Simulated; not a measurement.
The mercury ion Hg32+, 48 electrons, occupied as [Kr] 4d10 4f2.

All-electron calculation, Dirac Kohn-Sham, exchange-only PBE, spin-unpolarised, spherical densities, finite nucleus; open shells are shared between the two j in proportion to 2j + 1; Fermi nuclear charge, rms radius 5.4648 fm. Program: a radial shooting solver on a logarithmic mesh with Libxc functionals.

Energy parts (eV):
part                   energy
total              -520448.36
kinetic             602278.69
electron-nucleus  -1253860.01
Hartree             139904.87
exchange             -8771.90

Orbitals (lengths in bohr, moments of r in powers of bohr):
1s1/2: occ. 2; eigenvalue (eV) -84185.53; <r^2> 0.0003810; small-component weight 9.25e-02
2s1/2: occ. 2; eigenvalue (eV) -15891.86; <r^2> 0.005744; small-component weight 2.12e-02
2p1/2: occ. 2; eigenvalue (eV) -15298.77; <r^2> 0.004056; small-component weight 2.13e-02
2p3/2: occ. 4; eigenvalue (eV) -13352.18; <r^2> 0.005243; small-component weight 1.89e-02
3s1/2: occ. 2; eigenvalue (eV) -4678.880; <r^2> 0.03697; small-component weight 7.17e-03
3p1/2: occ. 2; eigenvalue (eV) -4412.754; <r^2> 0.03364; small-component weight 7.11e-03
3p3/2: occ. 4; eigenvalue (eV) -3977.787; <r^2> 0.03984; small-component weight 6.42e-03
3d3/2: occ. 4; eigenvalue (eV) -3537.572; <r^2> 0.03048; small-component weight 6.28e-03
3d5/2: occ. 6; eigenvalue (eV) -3444.472; <r^2> 0.03215; small-component weight 6.10e-03
4s1/2: occ. 2; eigenvalue (eV) -1856.820; <r^2> 0.1615; small-component weight 2.76e-03
4p1/2: occ. 2; eigenvalue (eV) -1741.348; <r^2> 0.1612; small-component weight 2.69e-03
4p3/2: occ. 4; eigenvalue (eV) -1618.491; <r^2> 0.1843; small-component weight 2.45e-03
4d3/2: occ. 4; eigenvalue (eV) -1430.451; <r^2> 0.1805; small-component weight 2.30e-03
4d5/2: occ. 6; eigenvalue (eV) -1405.443; <r^2> 0.1873; small-component weight 2.24e-03
4f5/2: occ. 0.857143; eigenvalue (eV) -1173.416; <r^2> 0.1655; small-component weight 1.98e-03
4f7/2: occ. 1.14286; eigenvalue (eV) -1166.687; <r^2> 0.1681; small-component weight 1.95e-03

The highest occupied level is 4f7/2 at -1166.7 eV. Summed over all electrons, <r^2> = 4.219 bohr^2, which gives a Langevin (diamagnetic) susceptibility term of -3.34 x 10^-6 cm^3/mol. The electron density at the nucleus is 2.323e+06 e/bohr^3. For comparison, the ionisation energy in NIST's Atomic Spectra Database is 1220 eV (theoretical). In exact Kohn-Sham theory the highest level is minus the ionisation energy, but local and semilocal functionals leave it too shallow, through self-interaction and a potential that decays too fast; potentials with the right tail come closer.

Beside tabulated values, note that spin-unpolarised runs miss the spin-polarisation part of the exchange energy of open shells.

Timing: the run behind this needed 0.15 s (wall time) on one thread (processor not recorded).
